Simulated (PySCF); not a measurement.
# Simulated absorption spectrum

Species: C5H9OPSi.
SMILES: `CP([SiH3])C1=CC=CO1`

Theory: TDDFT CAM-B3LYP/def2-SVPD, vertical, gas phase, core orbitals frozen in the response (PySCF). Geometry: GFN2-xTB, one conformer, isolated molecule. Torsions of this conformer, `[CH3:1][P:2]([SiH3:3])[c:4]1[cH:5][cH:6][cH:7][o:8]1`: C1–P2–C4–C5 24°.

Broadening: Gaussians 0.25 eV wide at half height, area fixed by f = 4.319×10⁻⁹ ∫ε dν̃. The width is an assumption, not a result. The curve ends short of the highest state used, and states not computed would add to its high-energy end.

(E (eV), ε (L mol⁻¹ cm⁻¹)): (4.90, 81), (4.94, 280), (4.99, 1085), (5.04, 3371), (5.08, 7119), (5.13, 14850), (5.18, 24852), (5.22, 32064), (5.27, 36376), (5.32, 33677), (5.36, 27779), (5.41, 19249), (5.46, 12367), (5.50, 8649), (5.55, 5805), (5.60, 4419), (5.64, 4101), (5.69, 4256), (5.74, 4346), (5.78, 4000), (5.83, 3034), (5.88, 1874), (5.92, 1123), (5.97, 630), (6.02, 716), (6.07, 1440), (6.11, 2471), (6.16, 4096), (6.21, 5514), (6.25, 6044)

Question: Where are the band maxima, and which computed states make them?

Answer: 235 nm (5.28 eV), ε about 36000, made up of S1 (98%); 217 nm (5.73 eV), ε about 4400, made up of S3 (93%) (ε in L mol⁻¹ cm⁻¹; maxima over ε = 5, shares over 10%). At its high-energy end, 6.25 eV, the curve is still rising (ε about 6000, from S4). The states used: S1 5.27 eV (f 0.330); S2 5.47 eV (f 0.047); S3 5.75 eV (f 0.038); S4 6.25 eV (f 0.052); S5 6.39 eV (f 0.010); S6 6.64 eV (f 0.020); S7 6.69 eV (f 0.025); S8 6.85 eV (f 0.027).

Question: On this curve, what absorbance would a 10⁻³ mol/L sample give at 222 nm over a 1 cm path?

Answer: 222 nm is 5.585 eV, where ε is about 4700 L mol⁻¹ cm⁻¹, so A = ε c l ≈ 4.7 (Beer–Lambert, with the gas-phase spectrum and the assumed width).

Question: What would ε be at 5.28 eV, the highest of these maxima, with half the width (0.125 eV)?

Answer: About 70100 L mol⁻¹ cm⁻¹ against 36400, a factor of about 1.9; a lone state at its own centre would give exactly 2.

Run time: the TDDFT CAM-B3LYP/def2-SVPD run behind this (17 atoms in its input) took 68 s of wall time on one thread (processor not recorded).
